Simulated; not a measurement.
Results of a calculation; reference values are marked as such.
P2+, 13 electrons, occupied as [Ne] 3s2 3p1 (the NIST ground configuration).

Level of theory: non-relativistic Kohn-Sham, BP86, spin-polarised, spherical densities, point nucleus; open shells are filled with parallel spins first (a radial shooting solver on a logarithmic mesh with Libxc functionals).

Energy parts (hartree):
| part | energy |
|---|---|
| total | -340.18450 |
| kinetic | 339.76259 |
| electron-nucleus | -798.99431 |
| Hartree | 141.57420 |
| exchange-correlation | -22.52697 |

Orbitals (lengths in bohr, moments of r in powers of bohr; <r^-3> diverges for s and p1/2):
| orbital | occ. | eigenvalue (hartree) | <r^-3> |
|---|---|---|---|
| 1s up | 1 | -77.29360 | - |
| 1s down | 1 | -77.28835 | - |
| 2s up | 1 | -7.23149 | - |
| 2s down | 1 | -7.22593 | - |
| 2p up | 3 | -5.45032 | 63.00 |
| 2p down | 3 | -5.44273 | 62.98 |
| 3s up | 1 | -1.27009 | - |
| 3s down | 1 | -1.22108 | - |
| 3p up | 1 | -0.91686 | 5.499 |
| 3p down | 0 | -0.86916 | 5.475 |
| 3d up | 0 | -0.45891 | 0.2495 |
| 3d down | 0 | -0.42115 | 0.2338 |
| 4s up | 0 | -0.39570 | - |

The highest occupied level is 3p up at -24.949 eV. The density falls to 0.001 e/bohr^3 at r = 3.45 bohr. Summed over all electrons, <r^2> = 13.87 bohr^2, which gives a Langevin (diamagnetic) susceptibility term of -11 x 10^-6 cm^3/mol.

Cost: the run behind this took 0.1 s of wall time on one thread (processor not recorded).
